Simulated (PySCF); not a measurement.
Someone meant to run PySCF with HF/def2-SVP, IEF-PCM(water) on HLiO, triplet, at a GFN2-xTB geometry (such geometries of metal compounds can be far from the true shape) (a higher spin typed on purpose: for a closed-shell molecule this is an excited state).

Input for PySCF:
```python
from pyscf import gto, scf, solvent

mol = gto.Mole()
mol.atom = '''
    Li   -0.00000000   -0.00000000   -1.62820347
    O     0.00000000    0.00000000    0.43599268
    H     0.00000000    0.00000000    1.39666898
'''
mol.basis = 'def2-svp'
mol.spin = 2
mol.verbose = 3
mol.build()

mf = scf.UHF(mol)
mf = mf.PCM()
mf.with_solvent.method = 'IEF-PCM'
mf.with_solvent.eps = 1.78
mf.kernel()
```

The log (banner, timings and long lists left out):

```
WARN: PCM is an experimental feature. It is still in testing.
Features and APIs may be changed in the future.

converged SCF energy = -82.7633430397721  <S^2> = 2.0049512  2S+1 = 3.003299
```

### Question
Why isn't this the intended calculation, and what should change?

### Answer
The optical dielectric constant of water was typed for the static one. The run ends without an error, but with the wrong result: -82.76334 Eh against -82.77172 Eh for the correct input (5.26 kcal/mol). Mend: 78.3553.
```diff
 mf.with_solvent.method = 'IEF-PCM'
-mf.with_solvent.eps = 1.78
+mf.with_solvent.eps = 78.3553
 mf.kernel()
```
